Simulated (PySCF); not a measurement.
CH6AlFOSi, SMILES C[O][Al]([F])[SiH3]. Heavy atoms are numbered as in [Al:1]([F:2])([O:3][CH3:4])[SiH3:8]. Hydrogens are named by the atom that carries them.

Geometry: B3LYP-D3(BJ)/def2-SVP. The structure was generated by enumeration; whether it is a known compound was not checked. One conformer was computed; it need not be the lowest.

The numbers are results of ωB97X/def2-TZVP (PySCF), not measurements.

ESP charges are fitted to the potential on shells at 1.4 to 2.0 van der Waals radii. Atomic charges (e), one atom of each kind:

```csv
atom,meta-Löwdin,IAO,ESP fit,Löwdin,Mulliken
Al1,(withheld),1.15,1.07,-0.03,0.65
F2,(withheld),-0.58,-0.46,-0.04,-0.36
O3,-0.63,-0.67,-0.53,0.07,-0.36
C4 (CH3),-0.09,-0.17,-0.10,-0.36,-0.16
H on C4,0.11,0.14,0.09,0.11,0.11
Si8 (SiH3),(withheld),0.18,-0.39,0.11,-0.03
H on Si8,-0.07,-0.10,0.05,-0.02,-0.03
```

Question: Fill in the missing entries. (An estimate is asked for; the answer gives what the named calculation found.)

Answer: 
- Al1, meta-Löwdin: 1.04
- F2, meta-Löwdin: -0.55
- Si8 (SiH3), meta-Löwdin: 0.13
